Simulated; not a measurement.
Starting geometry of a relaxation: GeF2(OH)2, start shape: trigonal monopyramidal, O at the apex.

```xyz
7

Ge    -0.2165     0.0000    -0.7250
O     -0.2165     0.0000     1.1680
H     -1.0956     0.0000     1.5779
O      1.6765     0.0000    -0.7250
H      2.0865     0.0000     0.1541
F     -1.1172     1.5601    -0.7250
F     -1.1172    -1.5601    -0.7250
```
Charge 0, spin multiplicity 1.

The numbers are results of PBE/def2-TZVP, restricted, not measurements.

After 9 energy evaluations the energy has fallen by 48.3 kcal/mol and the intended bonds are there, in a shape that is tetrahedral. The end point (Cs): first-order saddle, 112i cm⁻¹. The lowest imaginary mode moves mainly H5, H3. The symmetry of the start probably held the run here.
Followed downhill from there, the structure relaxes by a further 0.13 kcal/mol and now the bonds are those of the previous point, in a shape that is tetrahedral (now against before: another conformation, F–Ge–O–H torsions 34/82/89/157° against 58/123°). The end point (C1): minimum.

Final geometry:
```xyz
7

Ge    -0.1691     0.0458    -0.3024
O     -0.3182     0.0774     1.4585
H     -1.1685    -0.3004     1.7462
O      1.5196     0.1312    -0.7835
H      2.0839    -0.3282    -0.1364
F     -0.9718     1.3718    -1.0718
F     -0.9760    -1.3732    -0.9106
```

Another start of this set ends 0.33 kcal/mol lower at this level (tetrahedral; that end against this one: another conformation, H–O–Ge–O torsions 152° against 34/158°; C2). Bonds are judged by distance (1.2 times the sum of covalent radii, 1.32 for bridging hydrogen, 1.5 where pieces are held stiffly; atoms across a flat four-ring of two O, N, S or halogen bridges, and doubly bridged s-block atoms, are not joined).
